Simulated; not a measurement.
Results of a calculation; reference values are marked as such.
All-electron atom: neutral polonium in [Xe] 4f14 5d10 6s1 6p5 (not the ground configuration).

Code: a radial shooting solver on a logarithmic mesh with Libxc functionals. Model: scalar-relativistic Kohn-Sham, PBE, spin-unpolarised, spherical densities, finite nucleus; Fermi nuclear charge, rms radius 5.5628 fm.

Energy parts (Ry):
part                        energy
total                  -44370.0439
kinetic                 50467.3352
electron-nucleus      -110998.3651
Hartree                 16966.2291
exchange-correlation     -805.2432

Orbitals (lengths in bohr, moments of r in powers of bohr):
orbital  occ.  eigenvalue (Ry)   <1/r>       <r^4>
1s          2        -6850.979   105.2   3.136e-07
2s          2        -1236.705   24.73  0.00004479
2p          6        -1055.391   21.54  0.00003776
3s          2        -300.2571   9.161    0.001599
3p          6        -248.6082   8.241    0.001805
3d         10        -197.4155   7.718    0.001386
4s          2        -69.92522   3.958     0.03433
4p          6        -52.99742   3.546     0.04632
4d         10        -33.86024   3.193     0.06126
4f         14        -12.85369   2.814     0.09142
5s          2        -12.74906   1.692      0.7673
5p          6         -7.92998   1.454       1.335
5d         10         -2.55821   1.121       4.094
6s          1         -1.31286  0.6329       33.34
6p          5         -0.46045  0.4620       127.2

The highest occupied level is 6p at -6.265 eV. The electron density at the nucleus is 3.487e+06 e/bohr^3 (large components only).

Timing: the run behind this took 0.14 s of wall time on one thread (processor not recorded).
